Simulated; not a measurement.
Input (CCSD(T)/STO-3G):

Input:
```yaml
crystal:
  periodic: [false, false, false]
  atoms:
    - {symbol: Cd, position_ang: [0.34110285, 0.02362310, 0.39285555]}
    - {symbol: Cl, position_ang: [1.14225306, 0.37527594, -1.98908894]}
    - {symbol: Cl, position_ang: [-2.10536699, -0.44197646, 0.87984973]}
basis:
  gaussian:
    orbitals: STO-3G
total_charge: -1
magnetization: {spin_polarized: true, initial_magnetization: 1}
correlation: {method: ccsd_t, electrons: outside_noble_gas}
```

End of the output:

```
28 core orbitals not correlated
reference -171997.77910085 eV, -6320.8017976742 hartree; 14, 13 occupied and 3, 4 virtual orbitals, 549 factors
second order -0.29839442 eV of doubles, -0.00000000 eV of singles
coupled cluster: 0.06 GiB planned
cycle   1  -0.36375781 eV  change   -6.5e-2 eV  update   3.5e-2
cycle   2  -0.41950653 eV  change   -5.6e-2 eV  update   1.8e-2
cycle   3  -0.43066821 eV  change   -1.1e-2 eV  update   7.5e-3
cycle   4  -0.43409404 eV  change   -3.4e-3 eV  update   4.1e-3
cycle   5  -0.43528778 eV  change   -1.2e-3 eV  update   1.5e-3
cycle   6  -0.43555501 eV  change   -2.7e-4 eV  update   6.1e-4
cycle   7  -0.43542381 eV  change    1.3e-4 eV  update   2.3e-4
cycle   8  -0.43543578 eV  change   -1.2e-5 eV  update   7.1e-5
cycle   9  -0.43544230 eV  change   -6.5e-6 eV  update   2.9e-5
perturbative correction -0.01190302 eV, -0.0004374278 hartree
Total energy: -171998.22644616 eV, -6320.8182373114 hartree
```
